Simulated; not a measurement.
Po48+, configuration [Kr].

Calculated with a radial shooting solver on a logarithmic mesh with Libxc functionals: Dirac Kohn-Sham, PBE, spin-unpolarised, spherical densities, finite nucleus; Fermi nuclear charge, rms radius 5.5628 fm.

Energy parts (hartree):
| part | energy |
|---|---|
| total | -20611.8845 |
| kinetic | 24466.1929 |
| electron-nucleus | -48860.0316 |
| Hartree | 4090.2231 |
| exchange-correlation | -308.2689 |

Orbitals (lengths in bohr, moments of r in powers of bohr; <r^-3> diverges for s and p1/2; r(max) is where P^2 peaks; r(90%) holds 90 % of the orbital's charge):
| orbital | occ. | eigenvalue (hartree) | r(max) | <r^-3> | r(90%) |
|---|---|---|---|---|---|
| 1s1/2 | 2 | -3509.644 | 0.009480 | - | 0.0285 |
| 2s1/2 | 2 | -707.1007 | 0.05547 | - | 0.102 |
| 2p1/2 | 2 | -683.6646 | 0.04040 | - | 0.0886 |
| 2p3/2 | 4 | -593.2874 | 0.04833 | 25520 | 0.101 |
| 3s1/2 | 2 | -236.6930 | 0.1551 | - | 0.244 |
| 3p1/2 | 2 | -226.3059 | 0.1442 | - | 0.235 |
| 3p3/2 | 4 | -205.3259 | 0.1597 | 6318 | 0.257 |
| 3d3/2 | 4 | -188.7079 | 0.1235 | 1114 | 0.230 |
| 3d5/2 | 6 | -184.2278 | 0.1277 | 900.6 | 0.236 |
| 4s1/2 | 2 | -111.1042 | 0.3298 | - | 0.473 |
| 4p1/2 | 2 | -106.5405 | 0.3243 | - | 0.471 |
| 4p3/2 | 4 | -99.66199 | 0.3488 | 2138 | 0.502 |

The highest occupied level is 4p3/2 at -2711.9 eV. The electron density at the nucleus is 3.221e+06 e/bohr^3. For comparison, the ionisation energy in NIST's Atomic Spectra Database is 2740 eV (theoretical). In exact Kohn-Sham theory the highest level is minus the ionisation energy; the functional's error, spin-orbit coupling or QED terms that a run lacks, the filling of open shells and the uncertainty of a tabulated value can all part the two. The density falls to 0.001 e/bohr^3 at r = 0.90 bohr. Summed over all electrons, <r^2> = 1.621 bohr^2, which gives a Langevin (diamagnetic) susceptibility term of -1.28 x 10^-6 cm^3/mol.

Cost: the run behind this took 0.09 s on one thread (processor not recorded).
